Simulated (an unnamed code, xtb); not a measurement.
PBE-D3(BJ) against CCSD(T) for [GaHCl]+, multiplicity 1. Each level is taken at its own relaxed geometries (xtb for GFN1-xTB, GFN2-xTB; the unnamed code for the rest; where no basis is named, def2-TZVP; correlated levels with the program's default frozen cores; DFT functionals carry a dispersion term only where D3 is named; B3LYP without a tag has the VWN-RPA local term).

The structure compared is the lowest at CCSD(T) among those that both levels reach and that pass the checks made (modes over 15 cm⁻¹, clear bonding, no singlet with degenerate open orbitals and, where defined, T1 under 0.022 for singlets or 0.03 for open shells and <S²> within 0.1 of the pure value). Its geometry at CCSD(T):

```xyz
3

Ga     0.0000     0.0000     0.1706
H      0.0000     0.0000     1.6913
Cl     0.0000     0.0000    -1.8619
```
Charge +1, spin multiplicity 1.

| quantity | GFN1-xTB | GFN2-xTB | B3LYP/6-31G* | LDA/6-31G* | PBE-D3(BJ) | MP2 | CCSD(T) | PBE-D3(BJ) − CCSD(T) |
|---|---|---|---|---|---|---|---|---|
| mean Cl–Ga bond (Å) | 2.058 | 2.062 | 2.051 | 2.024 | 2.040 | 2.024 | 2.033 | +0.007 |
| mean Ga–H bond (Å) | 1.507 | 1.578 | 1.529 | 1.531 | 1.529 | 1.510 | 1.521 | +0.008 |
| highest mode (cm⁻¹) | 2105 | 1500 | 2064 | 2022 | 2077 | 2213 | 2151 | -74 |
| harmonic zero-point energy (kcal/mol) | 4.72 | 3.95 | 4.88 | 4.82 | 4.96 | 5.29 | 5.15 | -0.18 |

The ab initio and DFT runs are restricted. CCSD(T) started from a stationary point reached with frozen-core MP2/def2-TZVP. Only some starts were tried; other isomers or loose complexes may lie lower. Modes are matched by rank, not by symmetry. 

CCSD(T) is a level with limits of its own, so these are differences from it and not errors. Atoms up to krypton are treated without relativity. Differences are taken before rounding.
Bonds are judged by distance (1.2 times the sum of covalent radii, 1.32 for bridging hydrogen, 1.5 where pieces are held stiffly; atoms across a flat four-ring of two O, N, S or halogen bridges, and doubly bridged s-block atoms, are not joined).
